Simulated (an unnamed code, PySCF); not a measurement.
Be(Br)(iPr) (C3H7BeBr), SMILES C[CH](C)[Be][Br]. Atoms are numbered in the order given.

```xyz
12

Be    -0.3049     0.0259    -0.1010
Br     1.1057     0.8007     1.0307
C     -1.5170    -0.6341    -1.0680
C     -1.8530    -2.0824    -0.6899
C     -1.2140    -0.5082    -2.5665
H     -2.4177    -0.0194    -0.8590
H     -2.6910    -2.4722    -1.2957
H     -0.9974    -2.7572    -0.8617
H     -2.1418    -2.1865     0.3685
H     -1.0376     0.5347    -2.8755
H     -2.0494    -0.8924    -3.1794
H     -0.3197    -1.0879    -2.8514
```

Geometry: PBE0-D3(BJ)/def2-SVP. The values are those of a single conformer.

Two levels are set side by side: PBE-D3(BJ)/def2-SVP (unnamed code) and PBE0-D3(BJ)/def2-SVP (unnamed code). Each level has its own optimised geometry; the coordinates shown are those of the second. Frequencies come from the Hessian of PySCF at each geometry. Differences are taken from unrounded values.

| quantity | PBE0-D3(BJ) |
|---|---|
| mean bond length (Å) | 1.314 |
| bond Be1–Br2 (Å) | 1.967 |
| bond Be1–C3 (Å) | 1.685 |
| bond C3–C4 (Å) | 1.534 |
| bond C3–C5 (Å) | 1.534 |
| bond C3–H6 (Å) | 1.110 |
| bond C4–H7 (Å) | 1.105 |
| bond C4–H8 (Å) | 1.103 |
| bond C4–H9 (Å) | 1.102 |
| bond C5–H10 (Å) | 1.102 |
| bond C5–H11 (Å) | 1.105 |
| bond C5–H12 (Å) | 1.103 |
| highest harmonic wavenumber (cm⁻¹) | 3129 |
| mean harmonic wavenumber (cm⁻¹) | 1399 |
| zero-point energy (kcal/mol) | 60.00 |

Problem. What does PBE-D3(BJ) give, and how far is it from PBE0-D3(BJ)? (Estimate from the structure and the level; the computed values follow.)

Solution. 
```tsv
quantity	PBE-D3(BJ)	PBE-D3(BJ) minus PBE0-D3(BJ)
mean bond length (Å)	1.322	0.008
bond Be1–Br2 (Å)	1.974	0.007
bond Be1–C3 (Å)	1.689	0.004
bond C3–C4 (Å)	1.543	0.009
bond C3–C5 (Å)	1.543	0.009
bond C3–H6 (Å)	1.119	0.009
bond C4–H7 (Å)	1.114	0.009
bond C4–H8 (Å)	1.111	0.008
bond C4–H9 (Å)	1.110	0.008
bond C5–H10 (Å)	1.110	0.008
bond C5–H11 (Å)	1.114	0.009
bond C5–H12 (Å)	1.111	0.008
highest harmonic wavenumber (cm⁻¹)	3040	-89
mean harmonic wavenumber (cm⁻¹)	1355	-44
zero-point energy (kcal/mol)	58.13	-1.87
```

GGA bonds tend to be longer and softer than those of functionals with exact exchange. Differences between two approximate levels are no errors against the true value.
